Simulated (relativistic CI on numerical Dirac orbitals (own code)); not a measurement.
Radial Dirac CI calculation of Ga⁸⁺.

Command:

```sh
python run_levels.py task.json out
```

Input:

```
atom Ga  Z=31  charge=8  electrons=23
nucleus A=69  rms_radius_fm=3.9973
hamiltonian dirac-coulomb  breit=on  qed=off  c_scale=1
orbitals kli  potential=per-configuration
slater_scale 1
correlation none
mixing on
grid step=0.0125 r_max=11.4
scf mixing=0.4 start=bare max_iterations=150 tolerance=2e-08 node_fill=0.2
configurations
  [Ar] 3d5
end
```

Output:

```
SCF 1: [Ar] 3d5
 iter      energy (Ha)   residual   last orbital (Ha)
    1     -1798.175909   7.69e+00    -53.46500
    2     -1881.025161   4.60e+00    -30.51139
    3     -1913.081398   1.42e+00     -6.55623
    4     -1919.391134   3.25e-01     -8.72963
    5     -1919.409739   1.22e-01     -7.89151
    6     -1919.439793   2.49e-02     -7.66696
    7     -1919.436597   3.64e-03     -7.59188
    8     -1919.437335   7.96e-04     -7.59575
    9     -1919.437509   1.33e-04     -7.59636
   10     -1919.437529   9.44e-06     -7.59671
   11     -1919.437532   3.74e-07     -7.59673
   12     -1919.437532   2.20e-08     -7.59674
   13     -1919.437532   1.69e-09     -7.59674
orbital energies (Ha): 2s -53.9684  2p1/2 -48.6167  2p3/2 -47.6060  3s -12.5060  3p1/2 -10.7403  3p3/2 -10.5875  3d3/2 -7.6212  3d5/2 -7.5967
configuration averages (Ha): Dirac-Coulomb, Breit, QED
  3d5                          -1919.437532    0.849071    0.000000
levels: no., configuration, term, J, E (cm-1), weight
   1 3d5                    6S   5/2              0.0  1.00
   2 3d5                    4G   11/2         59446.0  0.99
   3 3d5                    4G   5/2          59506.4  0.99
   4 3d5                    4G   7/2          59654.0  0.99
   5 3d5                    4G   9/2          59676.5  1.00
   6 3d5                    4P   5/2          67741.8  0.79
   7 3d5                    4P   3/2          68381.5  0.83
   8 3d5                    4P   1/2          69114.7  0.93
   9 3d5                    4D   7/2          73985.4  0.98
  10 3d5                    4D   1/2          74927.6  0.93
  11 3d5                    4D   5/2          75408.1  0.81
  12 3d5                    4D   3/2          75417.5  0.83
  13 3d5                    2I   11/2         84755.2  0.97
  14 3d5                    2I   13/2         85082.0  1.00
lowest total energy -1919.049374 Ha
end: converged
```

Against the reference input this run has: QED terms off, start potential bare, node fill of the KLI weights 0.2. The reference run ends at -1918.479667 Ha with Breit and QED terms.
